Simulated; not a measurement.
Consider the cleavage of the Ge–Al bond: `B[CH2][AlH][GeH3]` + `O=C[SeH]` → `O=C[Se][GeH3]` + `B[CH2][AlH2]`.

Gas-phase electronic energies from the program, PBE0-D4/def2-TZVP geometries. CCSD(T)/CBS is the MP2 limit (def2-TZVPP, def2-QZVPP) plus CCSD(T) − MP2 in def2-TZVPP, frozen cores. DFT in def2-TZVPP. B3LYP here is the variant with VWN-RPA as its local correlation; programs differ in this. For Ge, Se outer-core shells are correlated without core-valence functions, which leaves a few kJ/mol of doubt a bond. Scalar relativity is left out up to krypton. Each species was taken in one conformer, which may not be the lowest.

```tsv
level	ΔE (kcal/mol)	difference from CCSD(T)/CBS
PBE-D4	-6.2	2.4
r2SCAN-D4	-7.6	1.0
PBE0-D4	-7.1	1.5
B3LYP-D4	-8.4	0.2
ωB97X-V	-8.8	-0.2
ωB97M-V	-9.0	-0.4
B2PLYP	-8.9	-0.3
PBE	-5.9	2.7
r2SCAN	-7.6	1.0
PBE0	-6.8	1.8
B3LYP	-7.7	0.9
HF/def2-TZVPP	-10.9	-2.3
MP2/def2-TZVPP	-10.5	-1.9
SCS-MP2/def2-TZVPP	-10.3	-1.7
CCSD/def2-TZVPP	-8.2	0.4
CCSD(T)/def2-TZVPP	-8.4	0.2
HF/def2-QZVPP	-10.9	-2.3
MP2/def2-QZVPP	-10.6	-2.0
SCS-MP2/def2-QZVPP	-10.4	-1.8
HF/CBS(def2)	-10.9	-2.3
MP2/CBS(def2)	-10.7	-2.1
CCSD/CBS(def2)	-8.4	0.2
CCSD(T)/CBS	-8.6	0
```

Largest T1 diagnostic among the species: 0.015.

From PBE to PBE0 (25 % exact exchange), in def2-TZVPP and without D4, ΔE moves by −1.0 kcal/mol.

CCSD(T)/CBS has its own doubt, a few kJ/mol and more with outer-core shells, so smaller differences from it don't rank the levels.

Wall-clock times of runs on species here (5 to 12 atoms): PBE-D4/def2-TZVPP single point (4 runs), 1.9 to 2.9 s each; r2SCAN-D4/def2-TZVPP single point (4 runs), 3.6 to 6 s each; MP2/def2-QZVPP single point (4 runs), 12 to 30 s each; CCSD(T)/def2-TZVPP single point (4 runs), 22 s to 3.1 min each. They ran on 2 to 4 threads of various Arm Neoverse processors. The hosts were shared, so the times are rough. The program was a development build.
